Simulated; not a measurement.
Db2+, 103 electrons, occupied as [Rn] 5f13.5 6d2.5 7s1 (fractional occupations, a model configuration).

Method: Dirac Kohn-Sham, PBE, spin-unpolarised, spherical densities, finite nucleus; open shells fill j = l - 1/2 first; Fermi nuclear charge, rms radius 5.96 fm (estimated from 0.836 A^(1/3) + 0.57 fm); computed with a radial shooting solver on a logarithmic mesh with Libxc functionals.

Energy parts (eV):
part                       energy
total                 -1080782.16
kinetic                1445521.04
electron-nucleus      -2901389.67
Hartree                 391861.76
exchange-correlation    -16775.28

Orbitals (lengths in bohr, moments of r in powers of bohr; r(max) is where P^2 peaks):
orbital  occ.  eigenvalue (eV)      <r>    r(max)  small-component weight
1s1/2       2        -161095.3  0.01106  0.006218                1.75e-01
2s1/2       2        -31755.93  0.04547   0.03911                4.24e-02
2p1/2       2        -30835.38  0.03592   0.02654                4.28e-02
2p3/2       4        -23263.99  0.04810   0.03734                3.38e-02
3s1/2       2        -8357.968   0.1195    0.1116                1.48e-02
3p1/2       2        -7919.396   0.1111    0.1021                1.49e-02
3p3/2       4        -6116.064   0.1328    0.1232                1.22e-02
3d3/2       4        -5428.461   0.1136   0.09370                1.21e-02
3d5/2       6        -5096.559   0.1197   0.09903                1.15e-02
4s1/2       2        -2305.793   0.2570    0.2470                5.65e-03
4p1/2       2        -2096.792   0.2531    0.2417                5.57e-03
4p3/2       4        -1596.661   0.2937    0.2809                4.54e-03
4d3/2       4        -1269.034   0.2861    0.2671                4.32e-03
4d5/2       6        -1183.124   0.2974    0.2777                4.09e-03
4f5/2       6        -751.6882   0.2781    0.2295                3.74e-03
4f7/2       8        -727.1537   0.2834    0.2340                3.65e-03
5s1/2       2        -567.5454   0.5161    0.4976                2.04e-03
5p1/2       2        -478.0864   0.5283    0.5051                1.93e-03
5p3/2       4        -342.8445   0.6115    0.5813                1.53e-03
5d3/2       4        -212.1755   0.6590    0.6086                1.30e-03
5d5/2       6        -192.4295   0.6861    0.6316                1.21e-03
5f5/2       6         -44.6374   0.8785    0.7139                7.57e-04
5f7/2     7.5         -41.2426   0.9034    0.7288                7.22e-04
6s1/2       2        -102.2205    1.108     1.022                5.29e-04
6p1/2       2         -73.5480    1.211     1.092                4.40e-04
6p3/2       4         -50.2805    1.465     1.301                2.99e-04
6d3/2     2.5         -19.9973    2.062     1.679                1.43e-04
6d5/2       0         -18.4314    2.189     1.780                1.26e-04
7s1/2       1         -20.8114    2.748     2.458                8.52e-05

The highest occupied level is 6d3/2 at -19.997 eV. The density falls to 0.001 e/bohr^3 at r = 4.09 bohr. Summed over all electrons, <r^2> = 60.52 bohr^2, which gives a Langevin (diamagnetic) susceptibility term of -47.9 x 10^-6 cm^3/mol.

Time and hardware: the calculation behind this took 0.23 s of wall time on one thread (processor not recorded).
